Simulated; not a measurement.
Harmonic frequencies (cm⁻¹) at PBE0-D4/def2-TZVP from the program: 241, 252, 388, 814, 818, 936, 1158, 1214, 1327, 1717, 3228, 3244.

(1) Which molecule is it?
A. `F/C=C\S`
B. `FB1CC1F`
C. `F/C=C/Br`
D. `FB1OCO1`

## Answers

(1) C.

Wall times of runs on species here: PBE0-D4/def2-TZVP vibrational analysis (4 runs), 62 to 92 s each. They ran on 2 threads of Arm Neoverse V1 or Arm Neoverse V2. Shared hosts; development build.
